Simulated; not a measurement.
Task: The mean radii <r> (bohr) of the occupied orbitals of an atom or ion are listed with their occupations. Method: scalar-relativistic Kohn-Sham, PBEsol, spin-polarised, spherical densities, finite nucleus; Fermi nuclear charge, rms radius of each element as measured or else 0.836 A^(1/3) + 0.57 fm; computed with a radial shooting solver on a logarithmic mesh with Libxc functionals.

orbital  occ.      <r>
1s up       1  0.01260
1s down     1  0.01260
2s up       1  0.05285
2s down     1  0.05285
2p up       3  0.04999
2p down     3  0.04999
3s up       1   0.1364
3s down     1   0.1364
3p up       3   0.1418
3p down     3   0.1418
3d up       5   0.1292
3d down     5   0.1292
4s up       1   0.2922
4s down     1   0.2921
4p up       3   0.3160
4p down     3   0.3159
4d up       5   0.3251
4d down     5   0.3250
4f up       7   0.3129
4f down     7   0.3128
5s up       1   0.5658
5s down     1   0.5655
5p up       3   0.6177
5p down     2   0.6176

Name the element and its charge. Open shells, if any, are filled with parallel spins first.

Result: Z = 97, berkelium, charge +30: Bk30+ in [Kr] 4d10 4f14 5s2 5p5. The 1s radius gives Z: for a bare nucleus <r> = (2 gamma + 1)/(2Z) with gamma = sqrt(1 - (Z/c)^2), 0.01244 bohr for Z = 97, and screening makes it slightly larger (0.01260 here). The occupations add up to 67, and the charge is Z minus that.

The calculation behind this needed 0.26 s (wall time) on one thread (processor not recorded).
